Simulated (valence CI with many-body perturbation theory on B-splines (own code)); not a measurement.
## Es LXI: E2, M1 decay

Method: valence CI with perturbative core correlation (CI+MBPT): three valence electrons over a frozen Dirac-Fock core [Kr], a basis of 9 s, 9 p, 10 d, 8 f, 5 g, 3 h, 1 i functions for each j, with the one-electron correlation potential Σ1, the two-electron term Σ2, the three-electron term Σ3, Breit, model QED; selected CI, second order for the rest (own B-spline code, finite nucleus).

No measured spectrum was set against this ion. As an estimate, large intervals hold to a few tenths of a per cent, small ones and those within an open d or f shell to about a per cent. The list stops below the first excitations out of the core. Only levels of the ground parity were solved; by the run's estimate the other parity begins above the list, which can be wrong where configurations are misplaced.

Lines 1 to 35 of 35 in falling wavelength, among levels below 205.77 eV, chosen from the decays that carry over 1 % of a level's rate. Wavelengths and rates use the calculated energies. Electric multipoles are in the length gauge, E1 and E2 with the static RPA response of the core. Weak lines are less certain than strong ones. Lines between different terms over intervals too small for the method are left out, as are lines whose strength nearly cancels. The highest levels of a list are the least certain. Branching is blank where the lifetime is uncertain.

Levels are named by their leading jj configuration (3d3/2^4 stands for four electrons in 3d with j = 3/2), which in mixed levels can hold well under half, so a name can repeat and another be missing. Letters in brackets count levels of one name in rising energy.

| λ vac (nm) | Upper | Lower | Type | A (s⁻¹) | Branch % |
| --- | --- | --- | --- | --- | --- |
| 202.5 | (4d3/2^2 4d5/2) J=9/2 | (4d3/2^2 4d5/2) J=5/2 [a] | E2 | 1.98e-04 |  |
| 192.7 | (4d3/2^2 4d5/2) J=7/2 | (4d3/2^2 4d5/2) J=5/2 [a] | M1 | 1.34e+03 | 16.3 |
| 70.46 | (4d3/2^2 4d5/2) J=5/2 [b] | (4d3/2^2 4d5/2) J=3/2 | M1 | 5.15e+03 | 1.3 |
| 17.53 | (4d3/2 4d5/2^2) J=3/2 [a] | (4d3/2^2 4d5/2) J=5/2 [b] | M1 | 3.21e+05 | 3.0 |
| 17.06 | (4d3/2 4d5/2^2) J=5/2 [a] | (4d3/2^2 4d5/2) J=5/2 [b] | M1 | 1.55e+06 | 24.6 |
| 15.76 | (4d3/2 4d5/2^2) J=7/2 [b] | (4d3/2^2 4d5/2) J=5/2 [b] | M1 | 5.14e+05 | 18.3 |
| 15.70 | (4d3/2 4d5/2^2) J=5/2 [b] | (4d3/2^2 4d5/2) J=5/2 [b] | M1 | 1.89e+06 | 51.8 |
| 15.62 | (4d3/2 4d5/2^2) J=7/2 [a] | (4d3/2^2 4d5/2) J=7/2 | M1 | 1.91e+06 | 19.3 |
| 15.36 | (4d3/2^2 4d5/2) J=5/2 [a] | (4d3/2^3) J=3/2 | M1 | 5.91e+06 | 100.0 |
| 15.00 | (4d3/2 4d5/2^2) J=9/2 | (4d3/2^2 4d5/2) J=7/2 | M1 | 2.12e+06 | 36.1 |
| 14.95 | (4d3/2 4d5/2^2) J=9/2 | (4d3/2^2 4d5/2) J=9/2 | M1 | 3.74e+06 | 63.7 |
| 14.78 | (4d3/2^2 4d5/2) J=3/2 | (4d3/2^3) J=3/2 | M1 | 4.58e+06 | 99.9 |
| 14.59 | (4d3/2 4d5/2^2) J=3/2 [a] | (4d3/2^2 4d5/2) J=1/2 | M1 | 1.14e+06 | 10.7 |
| 14.45 | (4d3/2 4d5/2^2) J=7/2 [a] | (4d3/2^2 4d5/2) J=5/2 [a] | M1 | 7.96e+06 | 80.4 |
| 14.28 | (4d3/2 4d5/2^2) J=1/2 | (4d3/2^2 4d5/2) J=1/2 | M1 | 6.81e+06 | 93.3 |
| 14.25 | (4d3/2 4d5/2^2) J=5/2 [a] | (4d3/2^2 4d5/2) J=7/2 | M1 | 2.32e+05 | 3.7 |
| 14.22 | (4d3/2^2 4d5/2) J=7/2 | (4d3/2^3) J=3/2 | E2 | 6.86e+03 | 83.7 |
| 14.21 | (4d3/2^2 4d5/2) J=1/2 | (4d3/2^3) J=3/2 | M1 | 1.69e+06 | 99.0 |
| 14.03 | (4d3/2 4d5/2^2) J=3/2 [a] | (4d3/2^2 4d5/2) J=3/2 | M1 | 6.49e+06 | 60.6 |
| 14.01 | (4d3/2 4d5/2^2) J=11/2 | (4d3/2^2 4d5/2) J=9/2 | M1 | 2.21e+06 | 99.7 |
| 13.75 | (4d3/2 4d5/2^2) J=1/2 | (4d3/2^2 4d5/2) J=3/2 | M1 | 4.56e+05 | 6.3 |
| 13.73 | (4d3/2 4d5/2^2) J=5/2 [a] | (4d3/2^2 4d5/2) J=3/2 | M1 | 3.84e+06 | 61.0 |
| 13.64 | (4d3/2 4d5/2^2) J=3/2 [b] | (4d3/2^2 4d5/2) J=5/2 [b] | M1 | 3.38e+06 | 72.6 |
| 13.55 | (4d3/2 4d5/2^2) J=3/2 [a] | (4d3/2^2 4d5/2) J=5/2 [a] | M1 | 2.74e+06 | 25.6 |
| 13.33 | (4d3/2 4d5/2^2) J=7/2 [b] | (4d3/2^2 4d5/2) J=7/2 | M1 | 1.20e+06 | 42.7 |
| 13.29 | (4d3/2 4d5/2^2) J=5/2 [b] | (4d3/2^2 4d5/2) J=7/2 | M1 | 1.62e+06 | 44.3 |
| 13.28 | (4d3/2 4d5/2^2) J=7/2 [b] | (4d3/2^2 4d5/2) J=9/2 | M1 | 9.12e+05 | 32.5 |
| 13.27 | (4d3/2 4d5/2^2) J=5/2 [a] | (4d3/2^2 4d5/2) J=5/2 [a] | M1 | 6.56e+05 | 10.4 |
| 12.47 | (4d3/2 4d5/2^2) J=7/2 [b] | (4d3/2^2 4d5/2) J=5/2 [a] | M1 | 1.60e+05 | 5.7 |
| 12.43 | (4d3/2 4d5/2^2) J=5/2 [b] | (4d3/2^2 4d5/2) J=5/2 [a] | M1 | 1.21e+05 | 3.3 |
| 12.22 | (4d3/2^2 4d5/2) J=5/2 [b] | (4d3/2^3) J=3/2 | M1 | 3.68e+05 | 95.6 |
| 12.22 | (4d3/2^2 4d5/2) J=5/2 [b] | (4d3/2^3) J=3/2 | E2 | 7.63e+03 | 2.0 |
| 11.79 | (4d3/2 4d5/2^2) J=3/2 [b] | (4d3/2^2 4d5/2) J=1/2 | M1 | 6.48e+04 | 1.4 |
| 11.42 | (4d3/2 4d5/2^2) J=3/2 [b] | (4d3/2^2 4d5/2) J=3/2 | M1 | 4.00e+05 | 8.6 |
| 11.10 | (4d3/2 4d5/2^2) J=3/2 [b] | (4d3/2^2 4d5/2) J=5/2 [a] | M1 | 7.68e+05 | 16.5 |

Cost: the calculation behind this took 59 s of wall time on one thread of Arm Neoverse V1. The host was shared, so the time is rough.
